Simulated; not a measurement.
Total energies of `C[SiH](F)SS`.

Cartesian coordinates in Å:
```
C -0.755 -0.775 0.943
Si 0.784 0.127 0.466
F 0.575 1.684 0.775
S 1.310 -0.115 -1.590
S -0.472 0.482 -2.450
H -1.003 -0.565 1.987
H -1.594 -0.466 0.317
H -0.611 -1.851 0.828
H 1.990 -0.325 1.202
H -0.225 1.805 -2.478
```

Total charge 0; spin multiplicity 1. The structure was optimised at the PBE0-D4/def2-TZVP level. It is one conformer, not always the lowest. Basis def2-TZVPP, the Gaussian-basis code of the program.

RPA on PBE orbitals: Hartree–Fock energy of these orbitals -1224.35531 Eh, correlation -1.48756 Eh (frozen core).

```csv
functional,kind,energy without D4 (Eh),D4 term (kJ/mol)
LDA (SPW92),LDA,-1222.12114,–
PBE,GGA,-1226.39799,-27.5
revPBE,GGA,-1226.78662,-74.9
BLYP,GGA,-1226.99976,-59.4
r2SCAN,meta-GGA,-1226.89946,-6.6
B97M-V,meta-GGA with VV10,-1226.73389,–
PBE0,"global hybrid, 25 % exact exchange",-1226.49927,-23.5
B3LYP,"global hybrid, 20 %",-1227.10123,-44.7
r2SCANh,"meta-GGA hybrid, 10 %",-1226.88730,-7.1
r2SCAN0,"meta-GGA hybrid, 25 %",-1226.87034,-7.9
HSE06 (plane-wave form),screened hybrid,-1226.47146,-22.1
BHLYP,"global hybrid, 50 %",-1226.97720,-36.7
CAM-B3LYP,range-separated hybrid,-1227.02370,-24.2
LC-ωPBE,long-range corrected hybrid,-1226.64559,–
ωB97X-V,range-separated hybrid GGA with VV10,-1226.83228,–
ωB97M-V,range-separated hybrid meta-GGA with VV10,-1226.93188,–
B2PLYP,double hybrid,-1226.57799,–
PBE-QIDH,double hybrid,-1226.22816,–
```

B3LYP takes the VWN-RPA correlation (the form of Gaussian; ORCA's B3LYP/G). HSE06 is the plane-wave form, built on full-range PBE exchange. The double hybrids freeze the cores in their second-order part.

LC-ωPBE has ω = 0.4 bohr⁻¹.

Wall-clock times of runs on this molecule (10 atoms): LC-wPBE/def2-TZVPP single point, 2.5 s; PBE0-D4/def2-TZVPP single point, 3.2 s; wB97X-V/def2-TZVPP single point, 7 s; wB97M-V/def2-TZVPP single point, 10 s; PBE0-D4/def2-TZVP relaxation, 32 s; PBE0-D4/def2-TZVP vibrational analysis, 2.1 min. They ran on 4 threads of AMD EPYC 7B13. The hosts were shared with other jobs. The program was a development build.
